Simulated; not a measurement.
Results of a calculation; reference values are marked as such.
No V, configuration [Hg] 5f12 6p4 6f2 (not the ground configuration).

Level of theory: Dirac Kohn-Sham, PBEsol, spin-unpolarised, spherical densities, point nucleus; open shells are shared between the two j in proportion to 2j + 1 (a radial shooting solver on a logarithmic mesh with Libxc functionals).

Energy parts (hartree):
part                       energy
total                 -36795.7004
kinetic                48509.0841
electron-nucleus      -98015.1576
Hartree                13283.2742
exchange-correlation    -572.9011

Orbitals (lengths in bohr, moments of r in powers of bohr; r(max) is where P^2 peaks):
1s1/2: occ. 2; eigenvalue (hartree) -5513.104; r(max) 0.006596
2s1/2: occ. 2; eigenvalue (hartree) -1074.324; r(max) 0.04102
2p1/2: occ. 2; eigenvalue (hartree) -1038.557; r(max) 0.02829
2p3/2: occ. 4; eigenvalue (hartree) -799.8117; r(max) 0.03865
3s1/2: occ. 2; eigenvalue (hartree) -281.3644; r(max) 0.1167
3p1/2: occ. 2; eigenvalue (hartree) -265.2677; r(max) 0.1074
3p3/2: occ. 4; eigenvalue (hartree) -208.7748; r(max) 0.1277
3d3/2: occ. 4; eigenvalue (hartree) -184.6798; r(max) 0.09730
3d5/2: occ. 6; eigenvalue (hartree) -174.0261; r(max) 0.1025
4s1/2: occ. 2; eigenvalue (hartree) -77.42664; r(max) 0.2587
4p1/2: occ. 2; eigenvalue (hartree) -69.99513; r(max) 0.2540
4p3/2: occ. 4; eigenvalue (hartree) -54.51766; r(max) 0.2921
4d3/2: occ. 4; eigenvalue (hartree) -43.15388; r(max) 0.2785
4d5/2: occ. 6; eigenvalue (hartree) -40.44658; r(max) 0.2889
4f5/2: occ. 6; eigenvalue (hartree) -25.46637; r(max) 0.2400
4f7/2: occ. 8; eigenvalue (hartree) -24.70527; r(max) 0.2444
5s1/2: occ. 2; eigenvalue (hartree) -19.72509; r(max) 0.5239
5p1/2: occ. 2; eigenvalue (hartree) -16.63327; r(max) 0.5339
5p3/2: occ. 4; eigenvalue (hartree) -12.53982; r(max) 0.6091
5d3/2: occ. 4; eigenvalue (hartree) -8.10398; r(max) 0.6416
5d5/2: occ. 6; eigenvalue (hartree) -7.50138; r(max) 0.6647
6s1/2: occ. 2; eigenvalue (hartree) -4.56100; r(max) 1.081
6p1/2: occ. 1.33333; eigenvalue (hartree) -3.57857; r(max) 1.158
6p3/2: occ. 2.66667; eigenvalue (hartree) -2.82878; r(max) 1.347
5f5/2: occ. 5.14286; eigenvalue (hartree) -2.54976; r(max) 0.7676
5f7/2: occ. 6.85714; eigenvalue (hartree) -2.45138; r(max) 0.7830
6f5/2: occ. 0.857143; eigenvalue (hartree) -0.75120; r(max) 2.988
6f7/2: occ. 1.14286; eigenvalue (hartree) -0.74454; r(max) 3.031

The highest occupied level is 6f7/2 at -20.260 eV. The density falls to 0.001 e/bohr^3 at r = 4.71 bohr.

Timing: the run behind this needed 0.18 s on one thread (processor not recorded).
